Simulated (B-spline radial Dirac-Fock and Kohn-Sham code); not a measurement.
**Compton profile of Fr³⁵⁺**

System: Fr³⁵⁺ in the configuration 1s2 2s2 2p6 3s2 3p6 3d10 4s2 4p6 4d10 4f6.

Model: the impulse approximation on Dirac-Fock densities. Program: an atomic code on a B-spline grid. pz is in atomic units of momentum; subshell profiles are per electron, for a selection of subshells; open shells are spread over both j values by their weights.

```csv
pz,J total,J 3d5/2,J 4p3/2,J 4f7/2
0,2.374,0.0268,0.0804,0.0459
0.64,2.366,0.0268,0.0804,0.0459
0.93,2.356,0.0268,0.0803,0.0459
1.3,2.338,0.0268,0.0799,0.0459
2,2.287,0.0268,0.0781,0.0459
2.8,2.200,0.0268,0.0729,0.0459
4.1,1.991,0.0267,0.0569,0.0455
6,1.586,0.0265,0.0281,0.0422
8.6,1.064,0.0254,0.00859,0.0309
13,0.5820,0.0202,0.00630,0.0115
18,0.3357,0.0123,0.00256,0.00291
26,0.1556,0.00413,0.000478,0.000320
38,0.06037,0.000676,0.000380,1.74e-05
55,0.02181,6.42e-05,0.000126,< 1e-6
80,0.007531,3.81e-06,2.01e-05,< 1e-6
120,0.002185,< 1e-6,1.82e-06,< 1e-6
```

J(0) = 2.374. The 4d5/2 subshell gives the largest part, 15 %.

Mean momentum ⟨p⟩ by subshell (a.u.): 1s1/2 100, 2s1/2 35.7, 2p1/2 46.6, 2p3/2 38.7, 3s1/2 18.0, 3p1/2 21.4, 3p3/2 19.0, 3d3/2 22.9, 3d5/2 22.1, 4s1/2 10.0, 4p1/2 11.3, 4p3/2 10.4, 4d3/2 11.7, 4d5/2 11.5, 4f5/2 12.7, 4f7/2 12.6.

Values without a named source are computed, but for edge energies of neutral atoms, which are taken from tables.
